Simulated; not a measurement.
All-electron atom: Co XIV in [Ne] 3s2 3p2 (the NIST ground configuration).

All-electron calculation, non-relativistic Kohn-Sham, r2SCAN, spin-polarised, spherical densities, point nucleus; open shells are filled with parallel spins first; meta-GGA in the generalised Kohn-Sham scheme. Program: a radial shooting solver on a logarithmic mesh with Libxc functionals.

Energy parts (hartree):
total: -1306.94957
kinetic: 1306.40287
electron-nucleus: -2894.69843
Hartree: 328.48078
exchange-correlation: -47.13478

Orbitals (lengths in bohr, moments of r in powers of bohr; r(max) is where P^2 peaks):
| orbital | occ. | eigenvalue (hartree) | <r^2> | r(max) |
|---|---|---|---|---|
| 1s up | 1 | -292.0417 | 0.004344 | 0.03751 |
| 1s down | 1 | -291.9560 | 0.004342 | 0.03750 |
| 2s up | 1 | -47.23537 | 0.07713 | 0.2150 |
| 2s down | 1 | -47.19232 | 0.07691 | 0.2151 |
| 2p up | 3 | -42.96960 | 0.06118 | 0.1724 |
| 2p down | 3 | -42.88120 | 0.06111 | 0.1727 |
| 3s up | 1 | -15.81836 | 0.5114 | 0.6225 |
| 3s down | 1 | -15.45651 | 0.5179 | 0.6235 |
| 3p up | 2 | -14.42989 | 0.5074 | 0.6103 |
| 3p down | 0 | -14.07705 | 0.5137 | 0.6108 |

The highest occupied level is 3p up at -392.66 eV. Virial ratio -V/T = 2.00042. Spin moment in Bohr magnetons: 2. For comparison, the ionisation energy in NIST's Atomic Spectra Database is 410 eV (semi-empirical). In exact Kohn-Sham theory the highest level is minus the ionisation energy, but local and semilocal functionals leave it too shallow, through self-interaction and a potential that decays too fast; potentials with the right tail come closer. The spin density at the nucleus is 0.634 e/bohr^3 (1s -2.378, 2s 0.778, 3s 2.234), a Fermi contact field of 33.2 T. Summed over all electrons, <r^2> = 2.574 bohr^2, which gives a Langevin (diamagnetic) susceptibility term of -2.04 x 10^-6 cm^3/mol.

Run time: the run behind this took 0.13 s of wall time on one thread of Arm Neoverse N1. The host was shared with other jobs.
